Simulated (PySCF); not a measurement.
OSc (SMILES [O]=[Sc]), doublet, at a GFN2-xTB geometry (such geometries of metal compounds can be far from the true shape).

PySCF was given this input:
```python
from pyscf import gto, scf, dft

mol = gto.M(
    atom='''
Sc   -0.00000000   -0.00000000   -0.48243200
O     0.00000000    0.00000000    1.26638399
''',
    basis='pcseg-1',
    spin=1,
    verbose=4,
)

mf = dft.UKS(mol)
mf.xc = 'pbe'
mf = mf.density_fit(auxbasis='def2-universal-jkfit')
mf.kernel()
mf.analyze()
```

Problem. What does this run give for the dipole moment, total energy, <S^2>, nuclear repulsion energy?

Solution. 
```json
{
 "dipole_moment": "4.19 D",
 "total_energy": "-835.5453 Eh",
 "<S^2>": "0.753",
 "nuclear_repulsion_energy": "50.8354 Eh"
}
```

These values belong to the state on which the SCF converged, which isn't shown to be the lowest.
